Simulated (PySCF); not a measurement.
B(Cl)(Me)2(OH2) (C2H8BClO), SMILES CB(C)Cl.O (of its parts, which are bonded in the computed structure), neutral, multiplicity 1. Atoms are numbered in the order given.

```xyz
13

B     -0.0982     0.2536     0.2751
Cl     0.9794    -0.5115    -1.0546
C      0.4870     0.0646     1.7402
H      0.8030    -0.9689     1.9621
H     -0.2295     0.3835     2.5150
H      1.3854     0.6926     1.8509
C     -0.7152     1.6548    -0.1490
H     -1.4614     2.0139     0.5787
H     -1.1790     1.6506    -1.1499
H      0.0907     2.4052    -0.1848
O     -1.4294    -0.8179     0.2212
H     -1.0519    -1.6989     0.3720
H     -1.7111    -0.8228    -0.7074
```
Charge 0, spin multiplicity 1.

Coordinates come from a PBE0-D3(BJ)/def2-SVP optimisation. The structure was generated by enumeration; whether it is a known compound was not checked.

Two levels are set side by side: PBE/pcSseg-1 (PySCF) and PBE0/pcSseg-1 (PySCF). GIAO shifts against BF3 (¹¹B), H2O (¹⁷O), HCl (³⁵Cl), TMS (¹H), TMS (¹³C) at the same level; non-relativistic, no solvent, atoms listed together averaged. Without spin–orbit terms, shifts of atoms bonded to Cl or Br come out too high at both levels. Differences are taken from unrounded values.

```json
[
 {"quantity": "δ(¹¹B) of B1 (ppm)", "PBE0": "6.4"},
 {"quantity": "δ(³⁵Cl) of Cl2 (ppm)", "PBE0": "85.0"},
 {"quantity": "δ(¹³C) of C3, C7 (ppm)", "PBE0": "11.6"},
 {"quantity": "δ(¹⁷O) of O11 (ppm)", "PBE0": "108.8"},
 {"quantity": "δ(¹H) of H12, H13 (ppm)", "PBE0": "3.20"}
]
```

Problem. What does PBE give, and how far is it from PBE0? (An estimate is asked for; the answer gives what the named calculation found.)

Solution. 
```json
[
 {"quantity": "δ(¹¹B) of B1 (ppm)", "PBE": "7.2", "PBE minus PBE0": "0.8"},
 {"quantity": "δ(³⁵Cl) of Cl2 (ppm)", "PBE": "106.3", "PBE minus PBE0": "21.3"},
 {"quantity": "δ(¹³C) of C3, C7 (ppm)", "PBE": "11.3", "PBE minus PBE0": "-0.3"},
 {"quantity": "δ(¹⁷O) of O11 (ppm)", "PBE": "120.3", "PBE minus PBE0": "11.4"},
 {"quantity": "δ(¹H) of H12, H13 (ppm)", "PBE": "2.94", "PBE minus PBE0": "-0.26"}
]
```

Rough cost on one machine, each run with all the roots and properties that it gave: PBE0 against PBE within a factor of 2.
